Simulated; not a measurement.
The numbers below are computed, except where a source is named.
Species: Sg12+. Configuration: [Rn] 5f8 (the NIST ground configuration). Code: a radial shooting solver on a logarithmic mesh with Libxc functionals. Model: scalar-relativistic Kohn-Sham, r2SCAN, spin-polarised, spherical densities, finite nucleus; open shells are filled with parallel spins first (spin-orbit coupling, left out, can overturn this in heavy ions); meta-GGA in the generalised Kohn-Sham scheme; Fermi nuclear charge, rms radius 5.97 fm (estimated from 0.836 A^(1/3) + 0.57 fm).

Radial electron density D(r) = 4 pi r^2 rho(r):

r (bohr)   D(r) (e/bohr)   spin D(r)
0.000547           24.53  -0.0000439
0.0006267          28.80  -0.0000514
0.0007237          34.01  -0.0000603
0.0008358          40.01  -0.0000705
0.0009653          46.85  -0.0000820
0.001106           54.13  -0.0000940
0.001277           62.73   -0.000108
0.001475           72.25   -0.000123
0.001703           82.63   -0.000140
0.001952           93.09   -0.000156
0.002254           104.7   -0.000174
0.002603           116.5   -0.000192
0.002982           127.5   -0.000210
0.003444           138.4   -0.000230
0.003977           148.0   -0.000252
0.004593           155.6   -0.000278
0.005263           160.3   -0.000310
0.006078           162.3   -0.000360
0.007019           161.1   -0.000435
0.008106           156.8   -0.000550
0.009287           150.9   -0.000711
0.01073            144.3   -0.000958
0.01239            139.4    -0.00130
0.01431            138.8    -0.00175
0.01639            144.0    -0.00226
0.01893            156.3    -0.00287
0.02186            174.5    -0.00345
0.02504            193.7    -0.00385
0.02892            210.5    -0.00380
0.0334             218.2    -0.00265
0.03858            213.6     0.00102
0.0442             199.6     0.00975
0.05104            182.2      0.0312
0.05895            172.7      0.0788
0.06808            178.2       0.177
0.07799            195.0       0.348
0.09007            212.3       0.655
0.104              213.5        1.13
0.1192             194.4        1.72
0.1376             163.6        2.43
0.159              143.2        3.03
0.1836             145.5        3.27
0.2103             159.5        2.93
0.2429             163.7        1.94
0.2805             142.9       0.689
0.324              106.2     -0.0515
0.3712             76.90       0.438
0.4286             63.37        2.54
0.495              62.04        5.78
0.5717             59.62        8.77
0.655              51.23        10.1
0.7564             39.39        9.56
0.8736             29.25        7.43
1.001              22.01        4.90
1.156              15.39        2.56
1.335              9.276        1.03
1.542              4.477       0.295
1.766              1.746      0.0557
2.04              0.4716     0.00143
2.356            0.08847    -0.00188
2.721            0.01098   -0.000473
3.117          0.0009958  -0.0000623

D(r) has 5 maxima, at r = 0.00618, 0.0339, 0.0976, 0.233, 0.495 bohr, and minima at 0.0135, 0.0604, 0.168, 0.472 bohr, inside which lie 1.79, 10.62, 30.22, 63.96 electrons.

Cost: the run behind this took 0.3 s (wall time) on one thread (processor not recorded).
